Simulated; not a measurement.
Bh0.6+, 106.4 electrons, occupied as [He] 2s2 2p(up 3, down 2.4) 3s2 3p6 3d10 4s2 4p6 4d10 4f14 5s2 5p6 5d10 5f14 6s2 6p6 6d5 7s2 (fractional occupations, a model configuration).

All-electron calculation, scalar-relativistic Kohn-Sham, LDA (Slater exchange, Perdew-Wang correlation), spin-polarised, spherical densities, point nucleus; open shells are filled with parallel spins first (spin-orbit coupling, left out, can overturn this in heavy ions). Program: a radial shooting solver on a logarithmic mesh with Libxc functionals.

Energy parts (Ry):
part                        energy
total                  -81941.7367
kinetic                105893.4845
electron-nucleus      -216225.6426
Hartree                 29585.8872
exchange-correlation    -1195.4658

Orbitals (lengths in bohr, moments of r in powers of bohr):
orbital  occ.  eigenvalue (Ry)       <r^4>
1s up       1        -12570.44   8.173e-08
1s down     1        -12569.45   8.171e-08
2s up       1        -2515.510  0.00001021
2s down     1        -2514.188  0.00001022
2p up       3        -1943.861  0.00001147
2p down   2.4        -1942.425  0.00001149
3s up       1        -667.2933   0.0003596
3s down     1        -667.0682   0.0003599
3p up       3        -513.4711   0.0005027
3p down     3        -513.2409   0.0005032
3d up       5        -413.4232   0.0003969
3d down     5        -413.1957   0.0003975
4s up       1        -186.0496    0.006774
4s down     1        -185.9815    0.006778
4p up       3        -136.1461     0.01053
4p down     3        -136.0784     0.01054
4d up       5        -97.82657     0.01271
4d down     5        -97.76031     0.01273
4f up       7        -60.58434     0.01191
4f down     7        -60.57164     0.01191
5s up       1        -46.23910      0.1015
5s down     1        -46.20481      0.1016
5p up       3        -29.78862      0.1812
5p down     3        -29.75629      0.1813
5d up       5        -16.07725      0.3229
5d down     5        -16.04550      0.3219
6s up       1         -7.90993       2.060
6s down     1         -7.82289       2.015
6p up       3         -3.82867       5.542
6p down     3         -3.67946       5.398
5f up       7         -3.40773       1.098
5f down     7         -3.36512       1.053
7s up       1         -0.95878       95.91
6d up       5         -0.82146       39.68
7s down     1         -0.81460       118.9
6d down     0         -0.63991       50.55

The highest occupied level is 7s down at -11.083 eV. The density falls to 0.001 e/bohr^3 at r = 4.44 bohr.

The calculation behind this needed 0.52 s on one thread (processor not recorded).
